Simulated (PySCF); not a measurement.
Compound: C4H11As.
Cartesian coordinates in Å at the PBE0-D3(BJ)/def2-SVP level; atoms count from 1:
```xyz
16
C4H11As angstrom
C     -2.1907   -0.6716   -0.2725
C     -1.5347    0.6747   -0.0061
C     -0.0602    0.5855    0.3661
As     1.0915   -0.1251   -1.0833
C      2.7979    0.0133   -0.1117
H     -3.2648   -0.5597   -0.4839
H     -2.0885   -1.3444    0.5944
H     -1.7373   -1.1802   -1.1386
H     -2.0749    1.1887    0.8084
H     -1.6484    1.3211   -0.8940
H      0.0839   -0.0207    1.2754
H      0.3390    1.5901    0.5826
H      0.8734   -1.6035   -0.7632
H      2.7224   -0.3609    0.9189
H      3.5691   -0.5579   -0.6479
H      3.1071    1.0684   -0.0901
```

Method used: PBE0-D3(BJ)/def2-SVP geometry optimisation, gas phase in PySCF 2.14.0.

Masses are those of the commonest isotopes; rigid-rotor values at the optimised geometry. The values belong to one conformer with, in the numbering `[CH3:1][CH2:2][CH2:3][AsH:4][CH3:5]`, C1–C2–C3–As4 64°, C2–C3–As4–C5 179°.

Task: Give the principal moments of inertia and the rotational constants in MHz.

Result: Ia = 71.07, Ib = 314.91, Ic = 347.96 u·Å²; 505379 MHz·u·Å²/I gives A = 7111, B = 1605, C = 1452 MHz.

Task: What kind of rotor is it?

Result: A near-prolate asymmetric top; Ray's κ = -0.946.

Task: What does the inertial defect say?

Result: Not planar: Δ = Ic − Ia − Ib = -38.02 u·Å². For a rigid frame Δ = −2 Σ m c², so Σ m c² = 19.01 u·Å² lies off the ab plane: 10.40 from hydrogen and 8.61 from heavier atoms. The atom farthest from that plane is 1.56 Å away.

Task: Give the other two planar moments, Paa and Pbb, and the rms extents of the mass along the axes.

Result: Paa = Σ m a² = (Ib + Ic − Ia)/2 = 295.90 and Pbb = Σ m b² = (Ia + Ic − Ib)/2 = 52.06 u·Å². With the mass M = 134.01 u, the rms extents √(P/M) along a, b and c are 1.49, 0.62, 0.38 Å.

Task: Which types of transition are allowed, and where do some lines up to J = 5 fall?

Result: The dipole components are |μa| = 0.13 D, |μb| = 0.98 D, |μc| = 0.48 D. Intensities carry the squares of the components, which stand as 0.02 : 1.00 : 0.24 (a : b : c). Some lines, for components of 0.1 D or more:

```csv
type,branch,"J(Ka,Kc)",MHz,lower level (cm⁻¹)
b,Q,"1(1,0) ← 1(0,1)",5659,0.102
a,R,"3(2,2) ← 2(2,1)",9172,1.051
a,R,"4(2,3) ← 3(2,2)",12227,1.357
b,Q,"4(2,2) ← 4(1,3)",16038,1.231
c,Q,"2(2,1) ← 2(1,1)",16519,0.500
c,Q,"3(3,1) ← 3(2,1)",27898,1.357
b,Q,"3(3,0) ← 3(2,1)",27898,1.357
c,Q,"5(4,2) ← 5(3,2)",39067,3.206
b,R,"4(3,2) ← 3(2,1)",40134,1.357
c,R,"5(3,2) ← 4(2,2)",43174,1.766
c,Q,"5(5,1) ← 5(4,1)",50235,4.509
b,R,"5(4,2) ← 4(3,1)",54364,2.696
```

Task: Estimate the classical rotational partition function at 25 K, 100 K and 298.15 K.

Result: Point group C1, symmetry number σ = 1; q = (√π/σ)·√((kT/h)³/(ABC)), k/h = 20836.6 MHz/K: 5180 at 25 K, 41400 at 100 K, 213000 at 298.15 K.

No PBE0-D3(BJ)/def2-SVP frequencies stand behind this structure, so it isn't proved a minimum. Constants of a rigid frame at the computed geometry: no zero-point averaging, no centrifugal distortion. A rigid rotor knows nothing of internal rotation, which can split or shift real lines. Quadrupole hyperfine structure (75As) is left out.

Cost: the PBE0-D3(BJ)/def2-SVP geometry optimisation behind this (16 atoms in its input) took 42 s on one thread (processor not recorded).
